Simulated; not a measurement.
Effect of the nuclear size on the curium ion Cm+, [Rn] 5f7 7s2. All-electron calculation, Dirac Kohn-Sham, PBE, spin-unpolarised, spherical densities, finite nucleus; open shells fill j = l - 1/2 first; Fermi nuclear charge, rms radius 5.8153 fm. Program: a radial shooting solver on a logarithmic mesh with Libxc functionals. The rms radius is varied about that value; shifts are against it.

| rms radius (fm) | total energy shift (eV) | density at nucleus (e/bohr^3) | 1s1/2 shift (meV) | 2s1/2 shift (meV) | 5p1/2 shift (meV) | 6s1/2 shift (meV) | 6p1/2 shift (meV) | 7s1/2 shift (meV) | 7p1/2 (empty) shift (meV) |
|---|---|---|---|---|---|---|---|---|---|
| 5.1175 | -121 | 9.394e+06 | -46300 | -8150 | -7.36 | -25.8 | 0.910 | -2.26 | 0.923 |
| 5.3036 | -89.4 | 9.186e+06 | -34100 | -6010 | -5.44 | -19.0 | 0.670 | -1.67 | 0.681 |
| 5.8153 | 0 | 8.671e+06 | 0.000 | 0.000 | 0.000 | 0.000 | 0.000 | 0.000 | 0.000 |
| 6.3561 | 97.7 | 8.201e+06 | 37300 | 6570 | 5.99 | 20.8 | -0.725 | 1.82 | -0.744 |
| 7.2342 | 263 | 7.559e+06 | 101000 | 17700 | 16.2 | 56.0 | -1.93 | 4.89 | -2.00 |

Slopes of the eigenvalues against <r^2> in GHz/fm^2, as finite differences over the two radii next to the reference (eigenvalue slopes, not the field-shift constants of lines): 1s1/2 1410000, 2s1/2 248000, 5p1/2 225, 6s1/2 785, 6p1/2 -27.5, 7s1/2 68.7, 7p1/2 (empty) -28.1.

Run times: 5 timed runs behind this took 0.23 to 0.31 s of wall time each (median 0.24 s), on one thread (processor not recorded).
